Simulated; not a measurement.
Species: neutral aluminium. Configuration: [Ne] 3s2 3p1.

Calculated with a radial shooting solver on a logarithmic mesh with Libxc functionals: scalar-relativistic Kohn-Sham, OLYP, spin-polarised, spherical densities, finite nucleus; open shells are filled with parallel spins first; Fermi nuclear charge, rms radius 3.061 fm.

Energy parts (hartree):
| part | energy |
|---|---|
| total | -242.82837 |
| kinetic | 243.29414 |
| electron-nucleus | -580.67402 |
| Hartree | 113.15255 |
| exchange-correlation | -18.60104 |

Orbitals (lengths in bohr, moments of r in powers of bohr; <r^-3> diverges for s and p1/2; r(90%) holds 90 % of the orbital's charge):
\begin{tabular}{lrrrrrr}
orbital & occ. & eigenvalue (hartree) & <r^-3> & <r^2> & r(90%) & <1/r> \\ \hline
1s up & 1 & -55.53136 & - & 0.01945 & 0.215 & 12.63 \\
1s down & 1 & -55.52959 & - & 0.01945 & 0.215 & 12.63 \\
2s up & 1 & -3.99714 & - & 0.4662 & 0.985 & 2.344 \\
2s down & 1 & -3.99608 & - & 0.4666 & 0.986 & 2.343 \\
2p up & 3 & -2.57286 & 35.81 & 0.4585 & 1.01 & 2.214 \\
2p down & 3 & -2.57097 & 35.76 & 0.4589 & 1.01 & 2.212 \\
3s up & 1 & -0.28834 & - & 7.561 & 3.88 & 0.5213 \\
3s down & 1 & -0.25913 & - & 7.775 & 3.97 & 0.5235 \\
3p up & 1 & -0.10333 & 1.309 & 14.00 & 5.43 & 0.3912 \\
3p down & 0 & -0.08012 & 1.142 & 17.35 & 6.19 & 0.3625 \\
\end{tabular}

The highest occupied level is 3p up at -2.812 eV. For comparison, the ionisation energy in NIST's Atomic Spectra Database is 5.986 eV (measured). In exact Kohn-Sham theory the highest level is minus the ionisation energy, but local and semilocal functionals leave it too shallow, through self-interaction and a potential that decays too fast; potentials with the right tail come closer. Summed over all electrons, <r^2> = 33.06 bohr^2, which gives a Langevin (diamagnetic) susceptibility term of -26.2 x 10^-6 cm^3/mol. The spin density at the nucleus is -0.07036 e/bohr^3 (1s -0.04422, 2s 0.06034, 3s -0.08649). The density falls to 0.001 e/bohr^3 at r = 4.53 bohr.

Run on one thread of a shared host, so times are rough (Intel(R) Xeon(R) Platinum 8375C CPU @ 2.90GHz): 0.11 s of CPU time, 0.12 s wall, 15 iterations on 2309 mesh points.
